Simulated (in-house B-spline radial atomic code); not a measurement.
**Ionising Lr⁷⁺ with different functionals**

Computed with a B-spline radial code for spherical atoms: four-component Dirac-Coulomb Hamiltonian, Fermi nucleus of rms radius 5.94651 fm, spin-restricted, spherical fractional occupations for the functionals. The ionisation energy is the difference of two self-consistent energies, [Rn] 5f10 → [Rn] 5f9, without Breit or QED terms; ε is the level of the shell that loses the electron (mean over j). The electron is taken from both j subshells in proportion to 2j + 1, so the result is a j average, not the step between ground levels.

Hybrids are left out here: with spherical fractional occupations of an open shell their exact exchange keeps a self-interaction that integer-occupation calculations don't have.

| method | rung | ΔSCF (eV) | -ε(5f) (eV) |
| --- | --- | --- | --- |
| LDA VWN5 | LDA | ? | ? |
| relativistic LDA | LDA | 125.63 | 114.76 |
| LDA PW92 | LDA | 125.35 | 114.49 |
| LDA exchange-only | LDA | 123.28 | 112.44 |
| PBE | GGA | ? | ? |
| PBEsol | GGA | 125.14 | 114.28 |
| BLYP | GGA | 124.77 | 113.92 |
| RPBE | GGA | 125.07 | 114.21 |
| PW91 | GGA | 125.19 | 114.33 |
| BP86 | GGA | 125.19 | 114.33 |
| AM05 | GGA | 125.18 | 114.32 |
| OLYP | GGA | 125.87 | 114.97 |

Q: What does PBE give?

A: ΔSCF 125.11 eV, and -ε(5f) = 114.25 eV.

Q: What does LDA VWN5 give?

A: ΔSCF 125.36 eV, and -ε(5f) = 114.50 eV.

Q: How do they compare with the NIST value?

A: NIST lists 121 eV ± 2.1 (tabulated theory, ground level to ground level). Errors run from +2.28 to +4.87 eV. The correlated functionals all miss on the same side by more than they spread, so the cause is common to them (Breit-QED terms, spin polarisation, the choice among j levels, multiplet and fine-structure energies, or a listed next ion that isn't the cheapest removal here) and closeness doesn't rank the functionals.

Timing: 12 timed runs behind this took 4.3 to 5.3 s of wall time each (median 4.4 s), on one thread (processor not recorded).
